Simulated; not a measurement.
Values are calculated unless marked as measured or tabulated.
Pr4+, configuration [Xe] 4f1. Code: a radial shooting solver on a logarithmic mesh with Libxc functionals. Model: scalar-relativistic Kohn-Sham, PBEsol, spin-polarised, spherical densities, finite nucleus; open shells are filled with parallel spins first (spin-orbit coupling, left out, can overturn this in heavy ions); Fermi nuclear charge, rms radius 4.8919 fm.

Unscreened Slater integrals over Kohn-Sham orbitals (eV). They are taken over the spin-up orbitals. Empty in this configuration: 5d.

integral     value
F0(4f,4f)   26.948
F2(4f,4f)   12.911
F4(4f,4f)   8.1191
F6(4f,4f)   5.8460
F0(4f,5p)   18.045
F2(4f,5p)   6.6232
G2(4f,5p)   3.4500
G4(4f,5p)   2.7074
F0(4f,5s)   19.768
G3(4f,5s)   3.9200
F0(4f,4d)   29.984
F2(4f,4d)   14.440
F4(4f,4d)   9.2302
G1(4f,4d)   17.081
G3(4f,4d)   10.711
G5(4f,4d)   7.5702
F0(4f,5d)   14.655
F2(4f,5d)   4.3385
F4(4f,5d)   2.2400
G1(4f,5d)   2.0254
G3(4f,5d)   1.7243
G5(4f,5d)   1.3387
F0(5p,5p)   15.236
F2(5p,5p)   8.2851
F0(5p,5s)   16.086
G1(5p,5s)   10.888
F0(5p,4d)   18.875
F2(5p,4d)   5.6282
G1(5p,4d)   1.6142
G3(5p,4d)   1.5833
F0(5p,5d)   13.133
F2(5p,5d)   6.6818
G1(5p,5d)   7.9736
G3(5p,5d)   5.0050
F0(5s,5s)   17.152
F0(5s,4d)   20.857
G2(5s,4d)   2.3399
F0(5s,5d)   13.605
G2(5s,5d)   5.3298
F0(4d,4d)   34.184
F2(4d,4d)   17.419
F4(4d,4d)   11.663
F0(4d,5d)   15.122
F2(4d,5d)   3.4497
F4(4d,5d)   1.5271
G0(4d,5d)  0.79493
G2(4d,5d)  0.96379
G4(4d,5d)  0.80002
F0(5d,5d)   11.808
F2(5d,5d)   6.3292
F4(5d,5d)   4.2757

Derived for the open shells (J is the average intra-shell exchange parameter used in DFT+U). 4f: F4/F2 = 0.629, F6/F2 = 0.453, J = (286 F2 + 195 F4 + 250 F6)/6435 = 1.047 eV.

Cost: the calculation behind this needed 0.36 s (wall time) on one thread (processor not recorded).
